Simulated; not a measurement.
Reactions of `[OH][GaH][F]`.

Computed with an electronic-structure code on PBE0-D4/def2-TZVP structures; ΔE is electronic, products minus reactants. CCSD(T)/CBS adds triple-zeta CCSD(T) − MP2 to the extrapolated MP2 energy (def2 sets, frozen cores). This one scheme is used for every species. DFT in def2-TZVPP. B3LYP here is the variant with VWN-RPA as its local correlation; programs differ in this. Open shells (•) are unrestricted, without spin–orbit coupling. def2 core potentials past Kr. For Ga, Ge, In outer-core shells are correlated without core-valence functions, which leaves a few kJ/mol of doubt a bond. Scalar relativity is left out up to krypton. One conformer a species, not always the lowest. Close contacts that the SMILES don't draw, and that count in the energies: F···B 1.87 Å in `B[SiH2]C(B)F`.

| reaction | PBE0-D4 (kcal/mol) | ωB97X-V (kcal/mol) | B3LYP-D4 (kcal/mol) |
| --- | --- | --- | --- |
| `[OH][GaH][F]` + `[OH]`• → `[OH][Ga][F]`• + H₂O | -41.4 | -38.4 | -41.3 |
| `[OH][GaH][F]` + `F[SiH](F)[Si](F)(F)F` → `[OH][GaH][Si](F)(F)F` + `F[SiH](F)F` | -24.1 | -23.4 | -24.4 |
| `[OH][GaH][F]` + `N#[C][Ge]([F])([F])[Cl]` → `N#[C][GaH][OH]` + `[F][Ge]([F])([F])[Cl]` | -3.2 | -3.7 | -2.8 |
| `[OH][GaH][F]` + `O[CH2][In]([F])[F]` → `O[CH2][Ga]([OH])[F]` + `[F][InH][F]` | -1.0 | -2.2 | -0.2 |
| `[OH][GaH][F]` + `C=[C]([GaH2])[InH2]` → `C=[C]([GaH2])[GaH][F]` + `[OH][InH2]` | 0.0 | -0.1 | -0.9 |
| `[OH][GaH][F]` + `C=S` → `[OH][GaH][CH]=S` + H–F | 21.0 | 23.8 | 22.7 |
| `[OH][GaH][F]` + `BN` → `B[NH][GaH][F]` + H₂O | 5.1 | 5.8 | 5.8 |
| `[OH][GaH][F]` + `CN(C)[SiH](O)O` → `C[N](C)[Ga]([OH])[F]` + `O[SiH2]O` | 9.5 | 9.2 | 9.2 |
| `[OH][GaH][F]` + `COC(C)(F)Cl` → `[OH][GaH][Cl]` + `COC(C)(F)F` | -17.9 | -17.1 | -16.4 |
| `[OH][GaH][F]` + `B[SiH2]C(B)F` → `[BH2][Ga]([OH])[F]` + `B[SiH2]CF` | 7.7 | 5.5 | 5.5 |

Question: Give the CCSD(T)/CBS values in the same order. (Estimate.)

Answer: The calculation gave: -40.2, -26.1, -3.6, -1.2, -0.4, 20.4, 3.9, 7.8, -15.8, 4.8 kcal/mol.

Largest T1 diagnostic: 0.018, for `[OH][Ga][F]`•.

Wall-clock times of runs on species here (2 to 15 atoms): PBE0-D4/def2-TZVPP single point (30 runs), 0.15 to 17 s each on 2 to 4 threads, plus one NVIDIA H100 GPU for 2 of the runs; PBE0-D4/def2-TZVP vibrational analysis (25 runs), 0.8 s to 8.4 min each on 2 to 4 threads, plus one NVIDIA H100 GPU for 2 of the runs. They ran on various AMD EPYC, Arm Neoverse and Intel Xeon processors (where recorded). Some hosts and some GPUs were shared with other jobs. The program was a development build.
